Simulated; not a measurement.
Species: At3+. Configuration: [Hg] 6p2 (the NIST ground configuration). Calculated with a radial shooting solver on a logarithmic mesh with Libxc functionals: Dirac Kohn-Sham, PBEsol, spin-unpolarised, spherical densities, finite nucleus; open shells fill j = l - 1/2 first; Fermi nuclear charge, rms radius 5.5391 fm.

X-ray form factor f0, the Fourier transform of the density (f0(0) = 82):

sin(theta)/lambda (1/angstrom),f0 (electrons)
0.05,81.179
0.1,78.891
0.15,75.574
0.2,71.729
0.25,67.760
0.3,63.911
0.4,56.940
0.5,50.996
0.6,45.955
0.8,37.979
1,31.860
1.25,25.819
1.5,21.273
2,15.942

Timing: the calculation behind this needed 0.15 s of wall time on one thread (processor not recorded).
